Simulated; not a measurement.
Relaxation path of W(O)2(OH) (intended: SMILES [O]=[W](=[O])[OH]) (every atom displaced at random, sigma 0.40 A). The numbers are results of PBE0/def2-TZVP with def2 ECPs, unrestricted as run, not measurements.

SMILES: [O]=[W]([OH])=[O]
```xyz
5

W      0.6601    -0.4758     0.5510
O      1.6625    -0.3901    -0.4938
O     -0.3416    -1.2924     2.0569
O     -0.6869     0.8644    -0.1898
H     -1.2942     1.2940    -1.9243
```
Charge 0, spin multiplicity 2.

Energy above the end point at the optimiser's evaluations (trial steps that it rejected included):

| evaluation | kcal/mol |
|---|---|
| 1 | 244.74 |
| 2 | 142.74 |
| 3 | 131.28 |
| 4 | 117.93 |
| 5 | 99.39 |
| 6 | 52.50 |
| 7 | 14.32 |
| 8 | 9.64 |
| 9 | 2.05 |
| 10 | 1.10 |
| 11 | 0.93 |
| 12 | 0.77 |
| 13 | 0.67 |
| 14 | 0.65 |
| 15 | 0.65 |
| 17 | 0.64 |
| 18 | 0.84 |
| 19 | 0.58 |
| 20 | 0.46 |
| 21 | 0.45 |
| 22 | 0.27 |
| 23 | 0.51 |
| 24 | 0.38 |
| 25 | 0.13 |
| 26 | 0.01 |
| 27 | 0.69 |
| 28 | 0.00 |
| 29 | 0.00 |
| 30 | 0.00 |
| 31 | 0.00 |

Distances along the way (Å):

```
evaluation  O4–H5  W1–O3  W1–O2
----------  -----  -----  -----
1            1.89   1.98   1.45
7            1.00   1.79   1.71
13           0.96   1.70   1.71
19           0.96   1.70   1.70
25           0.95   1.71   1.71
31           0.96   1.71   1.71
```

Outcome: the intended bonds are there; minimum (C1). Spin–orbit coupling is left out, which matters for heavy atoms. The multiplicity was held at 2; other spin states were not compared, and one may lie lower. <S²> = 0.76.
